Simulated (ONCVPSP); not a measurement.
What one change does to a pseudopotential (No, ONCV)

No, optimised norm-conserving Vanderbilt (ONCV), made with ONCVPSP 4.0.1 (PBE, scalar-relativistic). Core [Xe] 4f14 5d10, reference 5f14 6s2 6p6 7s1 (charge +1). Waves: 6s+7s: rc 2.25 bohr, ncon 3, nbas 6, qcut 5.8 1/bohr, 2 projectors; 6p: rc 1.65 bohr, ncon 4, nbas 7, qcut 4.3 1/bohr, 1 projector; d scattering state at 0.02 Ha: rc 2.15 bohr, ncon 5, nbas 8, qcut 4.9 1/bohr, 1 projector; 5f: rc 1.25 bohr, ncon 4, nbas 9, qcut 15.7 1/bohr, 1 projector. Local part: polynomial inside 0.90 bohr (lpopt 5, dvloc0 -1 Ha). Core correction: polynomial model core, fcfact 0.75.

In the d channel the program set the typed energies aside and used 0.050 Ha.

Change: all radii but the core radius scaled by about 1.25 (s 2.80, p 2.06, d 2.68, f 1.56 bohr); local potential polynomial inside 1.12 bohr (lpopt 5, dvloc0 -1 Ha).

Cutoffs: the cutoffs (Ha) at which the residual kinetic energy of the hardest occupied pseudo-wave falls to 1 and 0.1 mHa per electron; they do not see the model core or the augmentation charge, which bear on the density cutoff. Errors are all-electron minus pseudo energies relative to the spin-unpolarised reference configuration.

How do hardness, ghosts and transferability respond?

The potential gets softer (84 Ha and 96 Ha → 63 Ha and 71 Ha); the bound ghosts move from d, p, s to p, s; of the 4 tests that both files solve, the error grows in 0 and shrinks in 2 by more than 15 % and 0.3 meV (median size 25.3 → 16.5 meV). A larger radius leaves more room for a smooth pseudo-wave, so fewer plane waves are needed.

```tsv
quantity	base	changed
cutoff, loose	84 Ha	63 Ha
cutoff, tight	96 Ha	71 Ha
loose cutoff by channel	s 10.0 Ha, p 47 Ha, f 84 Ha	s 5.7 Ha, p 7.1 Ha, f 63 Ha
bound ghosts	s, p, d	s, p
GHOST(+) flags under 300 eV	none	none
error for 5f14 6s2 6p6 7s2, meV [ΔE -6.88 eV]	+5.3	+5.2
error for 5f14 6s2 6p6 7s0, meV [ΔE 12.94 eV]	-9.3	-10
error for 5f13 6s2 6p6 7s0, meV [ΔE 41.65 eV]	+41	-32
error for 5f13 6s2 6p6 6d1 7s2, meV [ΔE 0.81 eV]	+66	+23
rms error of d²Exc/dni dnj with the model core, mHa	1.71	2.18
```

 A true bound ghost makes a file unfit for plane-wave use even where its test errors are small: the radial tests pick states by their node count and pass the ghost by.

Run times: of two timed runs behind this, the shorter took 5.5 s of wall time and the longer 5.6 s, on one thread (processor not recorded).
